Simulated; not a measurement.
A nudged elastic band was laid between two geometries of ClH3Si + H4OSi (11 atoms, charge 0, multiplicity 1).

Computed with an electronic-structure code, RKS PBE-D4/def2-SVP.

```json
{
 "movable images": "5",
 "climbing image": "yes",
 "spring": "5.0 eV/Å²",
 "optimiser": "quadratic models (default)",
 "start path": "through a guess of the saddle point",
 "force threshold": "0.05 eV/Å",
 "iteration limit": "60",
 "end points": "relaxed"
}
```

Initial state:

```xyz
11
Properties=species:S:1:pos:R:3
Si -0.032 0.485 -0.254
H -0.585 0.550 1.137
H 1.433 0.181 -0.274
H -0.273 1.810 -0.923
Cl -1.084 -0.927 -1.381
O 0.566 -2.045 1.282
Si 0.047 -3.542 0.682
H 0.684 -3.695 -0.664
H 0.519 -4.652 1.592
H -1.452 -3.641 0.576
H 0.318 -1.873 2.207
```

Final state:

```xyz
11
Properties=species:S:1:pos:R:3
Si -0.060 -0.291 -0.670
H 0.824 -0.374 3.355
H 1.308 0.316 -0.699
H -1.111 0.702 -0.288
Cl -0.493 -0.996 -2.583
O -0.092 -1.562 0.401
Si -0.187 -3.245 0.424
H 0.905 -3.846 -0.416
H -0.021 -3.663 1.854
H -1.523 -3.700 -0.090
H 0.591 -0.688 2.692
```

Task: Which bonds break or form, and what moves?

Result: Bonds broken: Si1–H2, O6–H11. Bonds formed: Si1–O6, H2–H11. ClH3Si + H4OSi becomes ClH5OSi2 + H2.

Task: What energy profile does the band end with?

Result: It converged. The highest image is number 3 of 0 to 6, 101.4 kJ/mol above the first end and 172.4 kJ/mol above the last; the last end lies 71.1 kJ/mol below the first. Neighbouring images differ by up to 1.6 eV, so the band resolves the path poorly. A vibrational analysis at the climbing image gives one clearly imaginary mode, 1032i cm⁻¹: a first-order saddle point. The orbitals stay closed-shell, which can raise the energy where a bond breaks towards radicals; this wasn't checked here.

```
image  path coordinate (Å)  energy (kJ/mol)  Si1–H2 (Å)  O6–H11 (Å)  Si1–O6 (Å)
    0                 0.00              0.0        1.50        0.97        3.02
    1                 1.08              9.2        1.50        0.97        2.78
    2                 2.17             59.5        1.53        0.98        2.18
    3                 3.25            101.4        1.72        1.11        1.85
    4                 4.32            -49.9        2.55        1.97        1.67
    5                 5.39            -70.7        3.57        2.57        1.66
    6                 6.46            -71.1        4.12        2.55        1.66
```

Task: What is the geometry of the highest image?

Result: 
```xyz
11
Properties=species:S:1:pos:R:3:forces:R:3
Si 0.111 -0.100 -0.013 0.00 0.00 0.00
H 0.510 0.214 1.634 0.00 0.00 0.00
H 1.419 0.463 -0.472 0.00 0.00 0.00
H -1.083 0.797 0.068 0.00 0.00 0.00
Cl -0.425 -1.204 -1.823 0.00 0.00 0.00
O 0.097 -1.700 0.908 0.00 0.00 0.00
Si -0.171 -3.380 0.527 0.00 0.00 0.00
H 0.854 -3.839 -0.458 0.00 0.00 0.00
H 0.030 -4.052 1.853 0.00 0.00 0.00
H -1.573 -3.566 0.047 0.00 0.00 0.00
H 0.371 -0.982 1.711 0.00 0.00 0.00
```

The run took 6.8 min on 2 threads of Arm Neoverse V1, with other jobs on the host, peak memory 0.15 GiB.
